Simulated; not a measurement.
Results of a calculation; reference values are marked as such.
Exchange energies: the exact (Fock) value of the Kohn-Sham orbitals and density-functional approximations, as 100 (|E| - |E exact|)/|E exact|, negative where the magnitude is too small. Species: K+ [Ar]; Ge25+ [He] 2s2 2p3; Cm3+ [Rn] 5f7; Si2+ [Ne] 3s2. Code: a radial shooting solver on a logarithmic mesh with Libxc functionals. Model: non-relativistic Kohn-Sham, PBE, spin-polarised, spherical densities, point nucleus. Every spin shell is full or empty, so the densities are truly spherical. Functionals are evaluated on that one density, not self-consistently.

\begin{tabular}{lrrrr}
functional & K+ & Ge25+ & Cm3+ & Si2+ \\ \hline
exact (hartree) & -32.5514 & -38.7605 & -461.935 & -19.7436 \\
LDA & -7.52 & -9.58 & -3.51 & -8.33 \\
PBEsol & -3.35 & -4.25 & -1.68 & -3.57 \\
PW91 & -0.14 & -0.62 & +0.03 & -0.05 \\
PW86 & +0.38 & +0.11 & -0.46 & +0.69 \\
AM05 & -6.65 & -7.98 & -3.34 & -7.21 \\
G96 & +0.08 & -0.10 & +0.47 & +0.13 \\
EV93 & +0.88 & +1.87 & -0.56 & +1.62 \\
TASK & -2.91 & -2.54 & -1.70 & -3.04 \\
\end{tabular}

Timing: 4 timed runs behind this took 0.07 to 0.25 s of wall time each, on one thread (processor not recorded).
